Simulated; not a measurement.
Reactions of C6H12 (`C=CC(C)(C)C`).

Calculated with an electronic-structure code (gas phase, PBE0-D4/def2-TZVP geometries, no zero-point term in ΔE). CBS: MP2 limit from def2 TZ/QZ plus the TZ coupled-cluster correction, frozen cores. This one scheme is used for every species, atoms too. Double bonds are as drawn, so ΔE can hold a change between cis and trans. DFT in def2-TZVPP. B3LYP here is the variant with VWN-RPA as its local correlation; programs differ in this. Open shells (•) are unrestricted, without spin–orbit coupling. Spin–orbit coupling would lower the free atoms: a little for C. One conformer a species, not always the lowest.

```csv
reaction,MP2/CBS(def2) (eV),PBE0-D4 (eV),B3LYP-D4 (eV),CCSD(T)/CBS(def2) (eV)
`C=CC(C)(C)C` + H₂ → `C=CC(C)C` + CH₄,-0.54,-0.67,-0.69,-0.61
`C=CC(C)(C)C` → 6 C• + 12 H•,76.45,76.27,75.80,75.71
`C=CC(C)(C)C` → `C=CCC(C)C`,0.13,0.06,0.05,0.10
`C=CC(C)(C)C` → `C/C=C(/C)CC`,0.00,-0.13,-0.12,-0.02
`C=CC(C)(C)C` + `N/C=C/C=O` → `CN/C=C/C=O` + `C=CC(C)C`,0.43,0.31,0.28,0.38
`C=CC(C)(C)C` + `CCS` → `C=CSCC` + `CC(C)C`,0.02,-0.06,-0.06,0.04
`C=CC(C)(C)C` → `C=C` + `C=C(C)C`,1.25,1.19,0.94,1.10
`C=CC(C)(C)C` → `C/C=C/CCC`,0.08,-0.06,-0.05,0.04
`C=CC(C)(C)C` → `C/C=C\CCC`,0.11,-0.02,-0.01,0.08
`C=CC(C)(C)C` + `[SiH3]N[SiH3]` → `CC(C)(C)N([SiH3])[SiH3]` + `C=C`,0.50,0.45,0.43,0.46
```

Largest T1 diagnostic: 0.016, for `N/C=C/C=O`.

Wall-clock times of runs on species here (2 to 22 atoms): PBE0-D4/def2-TZVPP single point (17 runs), 0.05 to 6.5 s each on 2 to 4 threads, plus one NVIDIA H100 GPU for 7 of the runs; PBE0-D4/def2-TZVP vibrational analysis (9 runs), 0.15 s to 3.6 min each on 2 to 4 threads. They ran on various AMD EPYC, Arm Neoverse and Intel Xeon processors (where recorded). Some hosts and some GPUs were shared, and the program was a development build.
